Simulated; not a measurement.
Reactions of C₂H₇GeN, SMILES `C[C](=N)[GeH3]`.

Program: an electronic-structure code. Geometries: PBE0-D4/def2-TZVP. ΔE: electronic, gas phase. CCSD(T)/CBS adds triple-zeta CCSD(T) − MP2 to the extrapolated MP2 energy (def2 sets, frozen cores). This one scheme is used for every species. DFT in def2-TZVPP. B3LYP here is the variant with VWN-RPA as its local correlation; programs differ in this. Elements past krypton have def2 core potentials. For Ge, Te outer-core shells are correlated without core-valence functions, which leaves a few kJ/mol of doubt a bond. Scalar relativity is left out up to krypton. One conformer a species, not always the lowest.

```csv
reaction,B3LYP-D4 (kJ/mol),ωB97M-V (kJ/mol)
`C[C](=N)[GeH3]` + `C=N` → `C=NC(C)=N` + GeH₄,-16,-14
`C[C](=N)[GeH3]` + `CC#CO` → `CC#C[O][GeH3]` + `CC=N`,-58,-55
`C[C](=N)[GeH3]` + HCl → `[Cl][GeH3]` + `CC=N`,-91,-92
`C[C](=N)[GeH3]` + `CC(O)=S` → `CC(=S)[O][GeH3]` + `CC=N`,-17,-14
`C[C](=N)[GeH3]` + `[GeH3][TeH]` → `[GeH3][Te][GeH3]` + `CC=N`,-88,-87
`C[C](=N)[GeH3]` + `[SiH3]S` → `[SiH3][S][GeH3]` + `CC=N`,-70,-70
`C[C](=N)[GeH3]` + `C=[CH][AlH2]` → `C=[C]([AlH2])C(C)=N` + GeH₄,-11,-11
`C[C](=N)[GeH3]` + `C[SiH2]N` → `C[SiH2][NH][GeH3]` + `CC=N`,-28,-28
```

Task: Give the CCSD(T)/CBS values in the same order. (Best estimate.)

Result: the program gave: -7, -53, -85, -14, -88, -68, -7, -28 kJ/mol.

Largest T1 diagnostic: 0.017, for `CC(O)=S`.

Wall-clock times of runs on species here (2 to 14 atoms): PBE0-D4/def2-TZVPP single point (19 runs), 0.2 to 17 s each; PBE0-D4/def2-TZVP vibrational analysis (15 runs), 1.5 s to 4.2 min each. They ran on 2 to 4 threads of various Arm Neoverse and Intel Xeon processors (where recorded). Some hosts were shared, so the times are rough. The program was a development build.
